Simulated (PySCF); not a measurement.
Compound: C₂H₆OSSi.
SMILES: `O=C(S[SiH3])C`

Torsions of this conformer, `[CH3:1][C:2](=[O:3])[S:4][SiH3:5]`: C1–C2–S4–Si5 -179°.

The closed-shell ground state was solved at several levels (PySCF, density fitting, gas phase, non-relativistic). One conformer (not necessarily the lowest) at the PBE0-D3(BJ)/def2-SVP geometry, without solvent, vibrations or thermal averaging.

```json
{"level": "OPBE/pcSseg-2", "basis functions": "278", "HOMO (eV)": "-6.35", "LUMO (eV)": "-1.86", "gap (eV)": "4.49", "dipole (D)": "1.35"}
{"level": "KT3/pcSseg-2", "basis functions": "278", "HOMO (eV)": "-6.52", "LUMO (eV)": "-1.88", "gap (eV)": "4.64", "dipole (D)": "1.36"}
{"level": "PBE0/STO-3G", "basis functions": "39", "HOMO (eV)": "-3.99", "LUMO (eV)": "3.16", "gap (eV)": "7.15", "dipole (D)": "0.68"}
{"level": "BP86/pcSseg-2", "basis functions": "278", "HOMO (eV)": "-6.49", "LUMO (eV)": "-2.03", "gap (eV)": "4.46", "dipole (D)": "1.39"}
{"level": "PBE0/pcSseg-2", "basis functions": "278", "HOMO (eV)": "-7.79", "LUMO (eV)": "-0.87", "gap (eV)": "6.92", "dipole (D)": "1.42"}
{"level": "LC-wPBE/pcSseg-2", "basis functions": "278", "HOMO (eV)": "-10.45", "LUMO (eV)": "1.49", "gap (eV)": "11.94", "dipole (D)": "1.38"}
{"level": "BHandHLYP/pcSseg-2", "basis functions": "278", "HOMO (eV)": "-8.85", "LUMO (eV)": "0.34", "gap (eV)": "9.19", "dipole (D)": "1.49"}
{"level": "B97-2/pcSseg-2", "basis functions": "278", "HOMO (eV)": "-7.56", "LUMO (eV)": "-0.94", "gap (eV)": "6.62", "dipole (D)": "1.42"}
```

(1) What might wB97X-D/pcSseg-2 (278 basis functions) give for the same quantities?

(2) Over all these levels, which gives the widest orbital gap and which the narrowest?

(3) In the pcSseg-2 basis, how does the gap go with the fixed share of exact exchange?

(4) How far do the dipole and the HOMO energy spread over the levels?

## Answers

(1) HOMO -9.62 eV, LUMO 0.97 eV, gap 10.59 eV, dipole 1.40 D.

(2) LC-wPBE/pcSseg-2 (range-separated hybrid) has the widest, 11.94 eV, and BP86/pcSseg-2 (GGA) the narrowest, 4.46 eV. The two share the basis. From the narrowest to the widest the HOMO moves by -3.96 eV and the LUMO by +3.52 eV.

(3) BP86 (0 %) 4.46 eV; OPBE (0 %) 4.49 eV; KT3 (0 %) 4.64 eV; B97-2 (21 %) 6.62 eV; PBE0 (25 %) 6.92 eV; BHandHLYP (50 %) 9.19 eV. Each rise in the share widens the gap here.

(4) The dipole runs from 0.68 to 1.49 D (mean 1.32 D) and the HOMO from -10.45 to -3.99 eV.

Timing: 9 timed runs behind this (inputs of 11 atoms) needed 2.7 to 50 s of wall time each (median 39 s), on one thread of Arm Neoverse V2 or Intel Xeon Platinum 8488C. For example: PBE0/STO-3G NMR shielding, 2.7 s; B97-2/pcSseg-2 NMR shielding, 30 s; PBE0/pcSseg-2 NMR shielding, 30 s; wB97X-D/pcSseg-2 NMR shielding, 40 s; KT3/pcSseg-2 NMR shielding, 40 s; LC-wPBE/pcSseg-2 NMR shielding, 50 s. This isn't a like-for-like benchmark. The hosts were shared with other jobs.
